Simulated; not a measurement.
mer-MoBr3(py)3 (C15H15Br3MoN3), relaxed as a doublet with UKS r2SCAN-D4/def2-SVP, starting from the r2SCAN-D4/def2-SVP geometry of the neutral quartet. Force threshold 0.03 eV/Å.

In the def2 sets Mo takes a core potential; there is no spin–orbit coupling. Single mean-field runs in def2-SVP are fitted with def2-universal-jkfit. The charge 0 doublet is spin-contaminated (final ⟨S²⟩ up to 1.65, 0.75 for a pure state). The name describes the quartet; other states may take another shape. At r2SCAN-D4/def2-SVP a quartet of charge 0 lies 0.62 eV below the doublet, each at its own geometry.

Start:

```xyz
37

Mo    0.735   -0.827   -0.049
Br   -0.189   -1.324   -2.407
Br    1.472   -0.122    2.322
Br    2.418   -2.720   -0.159
N    -0.738    0.830    0.047
C    -1.481    1.034    1.157
C    -2.423    2.055    1.250
C    -2.597    2.919    0.166
C    -1.822    2.716   -0.979
C    -0.915    1.661   -1.004
H    -1.282    0.359    1.994
H    -3.001    2.169    2.170
H    -3.324    3.735    0.213
H    -1.920    3.361   -1.855
H    -0.317    1.440   -1.892
N    -0.769   -2.162    0.835
C    -2.041   -2.187    0.384
C    -3.012   -3.015    0.938
C    -2.659   -3.861    1.993
C    -1.341   -3.842    2.452
C    -0.425   -2.980    1.853
H    -2.259   -1.532   -0.464
H    -4.027   -2.998    0.535
H    -3.399   -4.528    2.445
H    -1.012   -4.488    3.269
H     0.617   -2.927    2.175
N     2.185    0.567   -0.928
C     2.389    1.795   -0.405
C     3.296    2.698   -0.952
C     4.032    2.320   -2.077
C     3.829    1.046   -2.612
C     2.899    0.200   -2.015
H     1.813    2.031    0.495
H     3.423    3.679   -0.488
H     4.758    3.005   -2.526
H     4.384    0.699   -3.486
H     2.702   -0.806   -2.394
```

| step | energy (eV) | largest force component (eV/Å) | SCF passes |
| --- | --- | --- | --- |
| 1 | -232219.3316 | 0.520 | 60 |
| 2 | -232219.3445 | 0.232 | 45 |
| 3 | -232219.3522 | 0.149 | 34 |
| 4 | -232219.3531 | 0.057 | 39 |
| 5 | -232219.3533 | 0.007 | 29 |

Force components are those of the run's own axes.

End:

```
atom   x (Å)   y (Å)   z (Å)
 Mo1   0.729  -0.821  -0.048
 Br2  -0.197  -1.310  -2.374
 Br3   1.457  -0.108   2.292
 Br4   2.404  -2.704  -0.156
  N5  -0.719   0.809   0.046
  C6  -1.491   1.002   1.147
  C7  -2.425   2.027   1.239
  C8  -2.587   2.909   0.166
  C9  -1.793   2.715  -0.968
 C10  -0.882   1.666  -0.994
 H11  -1.321   0.311   1.976
 H12  -3.014   2.127   2.154
 H13  -3.313   3.725   0.213
 H14  -1.874   3.369  -1.840
 H15  -0.264   1.471  -1.874
 N16  -0.759  -2.153   0.831
 C17  -2.038  -2.169   0.393
 C18  -3.009  -2.997   0.946
 C19  -2.659  -3.849   1.996
 C20  -1.338  -3.837   2.448
 C21  -0.419  -2.982   1.846
 H22  -2.264  -1.503  -0.444
 H23  -4.026  -2.969   0.547
 H24  -3.400  -4.513   2.450
 H25  -1.007  -4.486   3.261
 H26   0.625  -2.944   2.164
 N27   2.177   0.558  -0.923
 C28   2.370   1.796  -0.414
 C29   3.275   2.699  -0.962
 C30   4.019   2.321  -2.082
 C31   3.823   1.042  -2.608
 C32   2.900   0.191  -2.007
 H33   1.784   2.043   0.475
 H34   3.392   3.683  -0.503
 H35   4.740   3.008  -2.534
 H36   4.381   0.692  -3.479
 H37   2.720  -0.818  -2.381
```

By distances, no bond broke or formed. The bond that changes most is Mo1–N5, from 2.22 to 2.18 Å (atoms count from 1).

No frequencies were taken in this run, so the end may be a saddle point.

Hardware: 2 threads of AMD EPYC 7R13 on a shared host and a share (18 GiB) of an NVIDIA H100 80GB HBM3. Wall time 74 s.
